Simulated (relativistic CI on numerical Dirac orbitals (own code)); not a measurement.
# Line list: Electric-dipole lines, Lv5+

Computed by Dirac-Coulomb-Breit CI, KLI orbitals optimised for each configuration, QED by a radiative potential, valence Slater integrals scaled by 0.85, P86 correlation energy added to each configuration (own radial code, finite nucleus).

CI space (outside the closed core [Rn] 5f14): 6d10.7s, 6d9.7s2, 6d10.7p, 6d10.7d, 6d9.7s.6f, 6d9.7s.7p, 6d10.7f, 6d10.8s, 6d10.6f, 6d10.8p, 6d9.7s.8s, 6d9.7s.7d, 6d10.9s, 6d10.8d, 6d9.7s.8p, 6d10.5g, 6d10.9p, 6d10.10s, 6d10.8f, 6d10.9d, 6d9.7s.9s. Double excitations out of closed p, d and f shells are left out; levels of such configurations are missing from the list, as are those of other unlisted configurations, and high levels can miss mixing partners.

```
λ vac (Å)                   Lower                    Upper   A (s⁻¹)        gf  Branching (%)
   213.45      6d10.7s 2S_1/2 [1]  6d9.7s.6f 2P°_3/2 [141]  5.27e+11  1.44e+01            n/a
   214.48      6d10.7s 2S_1/2 [1]  6d9.7s.6f 2P°_1/2 [140]  5.63e+11  7.77e+00            n/a
   224.03      6d10.7s 2S_1/2 [1]  6d9.7s.8p 4F°_3/2 [137]  9.24e+10  2.78e+00           98.8
   224.76      6d10.7s 2S_1/2 [1]  6d9.7s.8p 4F°_3/2 [136]  5.84e+10  1.77e+00           97.3
   468.49   6d9.7s.7p 2F°_5/2 [7]    6d9.7s.7d 2G_7/2 [62]  1.57e+10  4.13e+00           82.4
   469.36  6d9.7s.7p 2F°_5/2 [11]   6d9.7s.7d 4G_7/2 [103]  1.65e+10  4.35e+00           87.3
   471.50   6d9.7s.7p 4F°_7/2 [6]    6d9.7s.7d 4F_7/2 [54]  1.12e+10  2.97e+00           55.1
   475.14      6d9.7s2 2D_3/2 [3]   6d9.7s.7p 2D°_3/2 [30]  2.93e+10  3.96e+00           98.9
   475.89   6d9.7s.7p 4F°_7/2 [6]    6d9.7s.7d 2G_9/2 [50]  1.74e+10  5.91e+00           91.3
   477.93      6d9.7s2 2D_5/2 [2]   6d9.7s.7p 2D°_5/2 [21]  2.68e+10  5.50e+00           99.5
   484.32     6d10.7p 2P°_1/2 [4]      6d10.7d 2D_3/2 [29]  1.66e+10  2.34e+00           92.7
   488.63      6d9.7s2 2D_5/2 [2]   6d9.7s.7p 2P°_3/2 [20]  2.56e+10  3.67e+00           71.5
   490.51      6d9.7s2 2D_5/2 [2]   6d9.7s.7p 2F°_7/2 [19]  2.57e+10  7.41e+00          100.0
   491.07      6d9.7s2 2D_3/2 [3]   6d9.7s.7p 2F°_5/2 [26]  1.52e+10  3.29e+00           97.2
   749.82  6d9.7s.7p 4F°_9/2 [14]   6d9.7s.7d 4G_11/2 [60]  1.06e+10  1.07e+01           99.8
   752.81  6d9.7s.7p 2F°_7/2 [24]   6d9.7s.7d 2G_9/2 [117]  1.03e+10  8.77e+00           99.3
   782.73    6d10.6f 2F°_7/2 [31]     6d10.5g 2G_9/2 [131]  8.99e+09  8.25e+00           96.5
   821.81  6d9.7s.7p 4F°_9/2 [14]    6d9.7s.8s 4D_7/2 [40]  5.59e+09  4.53e+00           41.7
   824.53    6d10.7p 2P°_3/2 [10]      6d10.7d 2D_5/2 [33]  7.33e+09  4.48e+00           86.8
   829.18  6d9.7s.7p 2F°_7/2 [19]    6d9.7s.7d 2G_9/2 [75]  5.52e+09  5.68e+00           60.6
```

Terms are leading LS components. Brackets give the number of a level in order of energy, since labels repeat. The list gives strong lines, with weight on those to low levels, without lines whose two gauges differ by over a factor of 2.5. Levels whose partners in the same complex of configurations lie outside the list can be far off, and so can their lines. Rates are taken at the computed energies, electric ones in the length gauge.

At this charge configurations can still be misplaced by up to about 7 % of their energy. Levels and lines within the n = 5 or 6 shells can be off by up to 10 % or somewhat more, and those that change n by about 2 %, since core polarisation is missing.

LS names give the leading component of a level, which can be under half, so a name can repeat, a term be missing and a line seem to break the LS rules.

The calculation behind this took 4.9 s on one thread of Intel Xeon Platinum 8375C (Ice Lake). The host was shared with other jobs.
